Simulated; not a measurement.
Values are calculated unless marked as measured or tabulated.
Rf V, configuration [Rn] 5f14 (the NIST ground configuration).

Level of theory: non-relativistic Kohn-Sham, exchange-only PBE, spin-polarised, spherical densities, point nucleus; relativity is left out, which matters for an element this heavy (a radial shooting solver on a logarithmic mesh with Libxc functionals).

Energy parts (eV):
| part | energy |
|---|---|
| total | -934230.91 |
| kinetic | 934230.91 |
| electron-nucleus | -2213575.75 |
| Hartree | 359410.94 |
| exchange | -14297.00 |

Orbitals (lengths in bohr, moments of r in powers of bohr; r(90%) holds 90 % of the orbital's charge):
\begin{tabular}{lrrrrrr}
orbital & occ. & eigenvalue (eV) & <1/r> & r(90%) & <r^4> & <r^2> \\ \hline
1s & 2 & -129622.9 & 103.4 & 0.0258 & 1.998e-07 & 0.0002819 \\
2s & 2 & -23073.23 & 24.66 & 0.0926 & 0.00003064 & 0.004288 \\
2p & 6 & -22417.50 & 24.71 & 0.0821 & 0.00001886 & 0.003138 \\
3s & 2 & -6074.467 & 9.817 & 0.217 & 0.0009483 & 0.02536 \\
3p & 6 & -5744.653 & 9.790 & 0.209 & 0.0008122 & 0.02299 \\
3d & 10 & -5128.222 & 9.757 & 0.187 & 0.0005048 & 0.01719 \\
4s & 2 & -1654.823 & 4.557 & 0.442 & 0.01675 & 0.1091 \\
4p & 6 & -1495.835 & 4.489 & 0.443 & 0.01678 & 0.1082 \\
4d & 10 & -1197.581 & 4.357 & 0.442 & 0.01633 & 0.1041 \\
4f & 14 & -778.9535 & 4.162 & 0.428 & 0.01410 & 0.09131 \\
5s & 2 & -395.8341 & 2.195 & 0.876 & 0.2613 & 0.4333 \\
5p & 6 & -329.3951 & 2.108 & 0.910 & 0.3032 & 0.4628 \\
5d & 10 & -210.3925 & 1.915 & 1.00 & 0.4406 & 0.5444 \\
6s & 2 & -84.1858 & 0.9301 & 1.96 & 6.496 & 2.136 \\
5f & 14 & -65.7431 & 1.489 & 1.36 & 1.516 & 0.9108 \\
6p & 6 & -64.9594 & 0.8352 & 2.19 & 9.986 & 2.617 \\
\end{tabular}

The highest occupied level is 6p at -64.959 eV. Virial ratio -V/T = 2.00000. The density falls to 0.001 e/bohr^3 at r = 3.16 bohr. The electron density at the nucleus is 8.152e+05 e/bohr^3.

The run behind this needed 0.3 s of wall time on one thread (processor not recorded).
